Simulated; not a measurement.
Mulliken charges of C$_{2}$HCl$_{2}$FZr (`C#[C][Zr]([F])([Cl])[Cl]`) from PBE/def2-TZVPP (PBE0-D4/def2-TZVP geometry).

```json
{"atom": "C1", "x (Å)": "1.640", "y (Å)": "-1.328", "z (Å)": "0.765", "charge (e)": "-0.232"}
{"atom": "C2", "x (Å)": "0.738", "y (Å)": "-0.631", "z (Å)": "0.346", "charge (e)": "-0.350"}
{"atom": "Zr3", "x (Å)": "-0.870", "y (Å)": "0.598", "z (Å)": "-0.404", "charge (e)": "1.166"}
{"atom": "F4", "x (Å)": "-2.247", "y (Å)": "-0.529", "z (Å)": "-1.009", "charge (e)": "-0.302"}
{"atom": "Cl5", "x (Å)": "-0.055", "y (Å)": "1.886", "z (Å)": "-2.163", "charge (e)": "-0.242"}
{"atom": "Cl6", "x (Å)": "-1.640", "y (Å)": "1.945", "z (Å)": "1.331", "charge (e)": "-0.242"}
{"atom": "H7", "x (Å)": "2.433", "y (Å)": "-1.941", "z (Å)": "1.134", "charge (e)": "0.202"}
```

Problem. By hand: the dipole of these point charges (1 e Å = 4.8032 D).

Solution. Σ q r = (-0.073, 0.067, -0.035) e Å, of length 0.105 e Å = 0.50 D.

Problem. How does the dipole of the full density compare? (Best estimate.)

Solution. The program gave: (0.232, -0.199, 0.108) e Å, 1.56 D; the point charges give 0.32 times that, at 178° from its direction, so they point the opposite way.

Point charges leave out the atoms' own dipoles, such as those of lone pairs, and Mulliken's split depends on the basis, so the two needn't agree.

Wall times of runs on this molecule (7 atoms): PBE0-D4/def2-TZVPP single point, 4.4 s; PBE0-D4/def2-TZVP relaxation, 38 s; PBE0-D4/def2-TZVP vibrational analysis, 2.3 min. They ran on 4 threads of Arm Neoverse V1. The hosts were shared, and the program was a development build.
